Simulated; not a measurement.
Values are calculated unless marked as measured or tabulated.
All-electron atom: Zr3+ in [Kr] 4d1 (the NIST ground configuration). Level of theory: scalar-relativistic Kohn-Sham, exchange-only B88, spin-polarised, spherical densities, finite nucleus; open shells are filled with parallel spins first (spin-orbit coupling, left out, can overturn this in heavy ions); Fermi nuclear charge, rms radius 4.2694 fm (a radial shooting solver on a logarithmic mesh with Libxc functionals).

Radial electron density D(r) = 4 pi r^2 rho(r):

| r (bohr) | D(r) (e/bohr) | spin D(r) |
|---|---|---|
| 0.001257 | 1.061 | -0.0000152 |
| 0.00144 | 1.357 | -0.0000195 |
| 0.00165 | 1.731 | -0.0000248 |
| 0.00189 | 2.202 | -0.0000316 |
| 0.002165 | 2.794 | -0.0000400 |
| 0.002481 | 3.533 | -0.0000506 |
| 0.002842 | 4.452 | -0.0000637 |
| 0.00323 | 5.513 | -0.0000788 |
| 0.003701 | 6.886 | -0.0000984 |
| 0.00424 | 8.555 | -0.000122 |
| 0.004858 | 10.56 | -0.000151 |
| 0.005566 | 12.94 | -0.000185 |
| 0.006377 | 15.74 | -0.000224 |
| 0.007306 | 18.95 | -0.000270 |
| 0.00837 | 22.58 | -0.000322 |
| 0.009589 | 26.57 | -0.000379 |
| 0.01099 | 30.85 | -0.000442 |
| 0.01259 | 35.24 | -0.000509 |
| 0.01442 | 39.56 | -0.000579 |
| 0.01639 | 43.30 | -0.000647 |
| 0.01878 | 46.64 | -0.000723 |
| 0.02151 | 49.03 | -0.000806 |
| 0.02465 | 50.23 | -0.000904 |
| 0.02824 | 50.11 | -0.00103 |
| 0.03235 | 48.78 | -0.00120 |
| 0.03706 | 46.62 | -0.00143 |
| 0.04246 | 44.28 | -0.00172 |
| 0.04865 | 42.61 | -0.00204 |
| 0.05574 | 42.46 | -0.00227 |
| 0.06386 | 44.39 | -0.00215 |
| 0.07316 | 48.37 | -0.00126 |
| 0.08382 | 53.60 | 0.00109 |
| 0.09526 | 58.30 | 0.00542 |
| 0.1091 | 61.34 | 0.0132 |
| 0.125 | 60.93 | 0.0251 |
| 0.1433 | 56.69 | 0.0414 |
| 0.1641 | 49.77 | 0.0613 |
| 0.188 | 42.61 | 0.0828 |
| 0.2154 | 37.92 | 0.103 |
| 0.2468 | 37.30 | 0.116 |
| 0.2828 | 40.22 | 0.119 |
| 0.324 | 44.12 | 0.109 |
| 0.3712 | 45.75 | 0.0848 |
| 0.4252 | 42.98 | 0.0519 |
| 0.4872 | 35.93 | 0.0188 |
| 0.5537 | 27.32 | -0.00178 |
| 0.6344 | 18.80 | 0.00121 |
| 0.7268 | 12.93 | 0.0424 |
| 0.8327 | 10.13 | 0.129 |
| 0.954 | 9.393 | 0.257 |
| 1.093 | 9.198 | 0.405 |
| 1.252 | 8.443 | 0.536 |
| 1.435 | 6.875 | 0.614 |
| 1.644 | 4.888 | 0.617 |
| 1.883 | 3.032 | 0.547 |
| 2.157 | 1.650 | 0.429 |
| 2.472 | 0.7971 | 0.296 |
| 2.809 | 0.3659 | 0.185 |
| 3.218 | 0.1469 | 0.0974 |
| 3.687 | 0.05399 | 0.0434 |
| 4.224 | 0.01771 | 0.0160 |
| 4.84 | 0.004936 | 0.00474 |
| 5.545 | 0.001105 | 0.00109 |
| 6.353 | 0.0001882 | 0.000187 |

D(r) has 3 maxima, at r = 0.0261, 0.115, 0.368 bohr, and minima at 0.0527, 0.235 bohr, inside which lie 2.04, 11.07 electrons.

Run time: the run behind this took 0.19 s on one thread (processor not recorded).
